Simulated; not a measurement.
Cartesian coordinates in Å:
```
C 0.576 0.890 -1.028
C -0.083 -0.020 -0.300
Se -1.329 -1.207 -1.111
B 0.202 -0.072 1.216
F -0.413 -0.945 1.999
H 0.451 1.013 -2.099
H 1.281 1.555 -0.539
H -1.672 -1.891 0.140
H 0.987 0.677 1.723
```

Total charge 0; spin multiplicity 1.

**Question.** List the CAM-B3LYP/def2-TZVPP orbital energies in eV. (Estimate.)

**Answer.** The calculation gave: Occupied: -12353.03, -1582.21, -1420.43, -1420.40, -1420.34, -674.13, -279.69, -279.57, -214.81, -187.27, -158.95, -158.84, -158.64, -59.77, -59.75, -59.58, -59.49, -59.47, -35.55, -24.24, -21.41, -18.26, -16.88, -15.45, -15.29, -14.82, -13.25, -12.40, -11.77, -10.87, -10.18, -7.83. Lowest empty: -0.70, 1.16, 1.73, 1.94, 2.62, 2.74, 3.36, 3.84.
